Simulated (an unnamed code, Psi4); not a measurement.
Input for Psi4:
```
memory 2 GB

molecule mol {
0 2
  C    -2.817685   -0.323967   -0.283078
  C    -1.338074   -0.154381   -0.115965
  C    -0.452404   -0.500559   -1.128259
  C     0.910877   -0.338040   -0.990529
  C     1.445387    0.188091    0.190179
  O     2.794706    0.334896    0.294889
  C     0.543070    0.519666    1.168180
  C    -0.803718    0.372181    1.064960
  H    -3.046782   -1.321602   -0.654552
  H    -3.200551    0.398726   -1.004144
  H    -3.337468   -0.175067    0.659952
  H    -0.841916   -0.909441   -2.049815
  H     1.597981   -0.608757   -1.777731
  H     3.007172    0.705653    1.159234
  H    -1.460804    0.653377    1.875014
}

set basis sto-3g
set reference uks
set scf_type pk
set puream true
set d_convergence 1e-8
set dft_radial_points 99
set dft_spherical_points 590

energy('blyp')
print_variables()
```

Question: Convert this to an input for the unnamed code.

Answer: Several could match; the one computed here: 
Unnamed-code input:
```yaml
crystal:
  periodic: [false, false, false]
  atoms:
    - {symbol: C, position_ang: [-2.81768532, -0.32396682, -0.28307830]}
    - {symbol: C, position_ang: [-1.33807357, -0.15438107, -0.11596451]}
    - {symbol: C, position_ang: [-0.45240414, -0.50055926, -1.12825950]}
    - {symbol: C, position_ang: [0.91087715, -0.33804004, -0.99052910]}
    - {symbol: C, position_ang: [1.44538695, 0.18809075, 0.19017884]}
    - {symbol: O, position_ang: [2.79470630, 0.33489593, 0.29488929]}
    - {symbol: C, position_ang: [0.54307014, 0.51966633, 1.16818007]}
    - {symbol: C, position_ang: [-0.80371845, 0.37218053, 1.06496024]}
    - {symbol: H, position_ang: [-3.04678168, -1.32160158, -0.65455207]}
    - {symbol: H, position_ang: [-3.20055120, 0.39872599, -1.00414380]}
    - {symbol: H, position_ang: [-3.33746755, -0.17506653, 0.65995238]}
    - {symbol: H, position_ang: [-0.84191564, -0.90944101, -2.04981453]}
    - {symbol: H, position_ang: [1.59798091, -0.60875677, -1.77773074]}
    - {symbol: H, position_ang: [3.00717248, 0.70565301, 1.15923371]}
    - {symbol: H, position_ang: [-1.46080448, 0.65337680, 1.87501403]}
basis:
  gaussian:
    orbitals: STO-3G
hamiltonian:
  xc: blyp
magnetization: {spin_polarized: true, initial_magnetization: 1}
accuracy: high
```

Both were run: Psi4 gave -341.534682 Eh and the unnamed code -341.534683 Eh, 0.001 mEh apart.
